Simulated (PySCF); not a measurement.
**C2H11GePSi**

C2H11GePSi is a small molecule, neutral, singlet. The structure, one conformer, was relaxed in the gas phase by PBE0-D3(BJ)/def2-SVP. No frequency run checks that it is a minimum.

SMILES: C[CH]([GeH3])P[SiH3]

Coordinates in Å:
```
C1      0.334    0.234    0.973
C2     -1.166    0.336    1.223
Ge3     0.993    1.745   -0.114
P4      0.961   -1.386    0.276
Si5    -0.101   -1.563   -1.718
H6      0.875    0.330    1.932
H7     -1.741    0.286    0.285
H8     -1.427    1.285    1.720
H9     -1.519   -0.485    1.869
H10     0.732    3.053    0.657
H11     0.210    1.784   -1.441
H12     2.496    1.603   -0.407
H13     0.046   -2.264    0.942
H14     0.657   -0.793   -2.749
H15    -1.525   -1.105   -1.734
H16    -0.058   -3.013   -2.078
```

Shieldings: GIAO PBE0/pcSseg-1. Shifts are against computed references at the same level: C TMS (σ 184.4 ppm), H TMS (σ 31.27 ppm), Si TMS (σ 352.0 ppm). Core levels by delta-SCF with SCAN, pcX-2 on the ionised atom and pcseg-1 elsewhere, spin-free X2C (2p3/2 is the spin-free 2p value less a third of a first-order spin-orbit splitting); from the vacuum level, for chosen atoms.

(1) Give the shieldings and core levels atom by atom.

(2) Which of C1, C2 holds its core electrons tightest, and by how much against the loosest?

(3) By CAM-B3LYP/def2-SVPD (TDDFT singlets, Tamm-Dancoff triplets, ionisation by delta-SCF), where does absorption start, and what does vertical ionisation take?

Results:

(1) 
```
      atoms               bonded to  σ (ppm)  δ (ppm)  core level (eV)
         C1  1 C + 1 Ge + 1 P + 1 H    176.1      8.3        1s 290.36
         C2               1 C + 3 H    161.0     23.4        1s 290.74
        Ge3               1 C + 3 H   1532.2        -                -
         P4        1 C + 1 Si + 1 H    465.7        -     2p3/2 135.88
        Si5               1 P + 3 H    438.3    -86.3     2p3/2 106.53
         H6                     1 C    29.86     1.41                -
   H7 H8 H9                     1 C    29.82     1.45                -
H10 H11 H12                    1 Ge    27.37     3.90                -
        H13                     1 P    28.45     2.82                -
H14 H15 H16                    1 Si    27.21     4.06                -
```

Values are those of this one static structure, with the three H of a rotating XH3 group averaged; atoms that internal rotation interchanges would show their mean in an NMR spectrum.

(2) C2 (bonded to 1 C + 3 H), by 0.38 eV over C1 (bonded to 1 C + 1 Ge + 1 P + 1 H).

(3) The lowest singlet lies at 5.82 eV (f 0.028), the strongest of the first 6 at 6.66 eV (f 0.087), the lowest triplet at 5.11 eV; vertical ionisation takes 8.92 eV.

Shieldings and excitations lack spin-orbit coupling, which matters at and next to atoms heavier than Zn.

The 3 runs behind this took 3.7 min in all, one thread each of Arm Neoverse V1 on a shared host, launched as `OMP_NUM_THREADS=1 python cluster_run.py task.json out`.
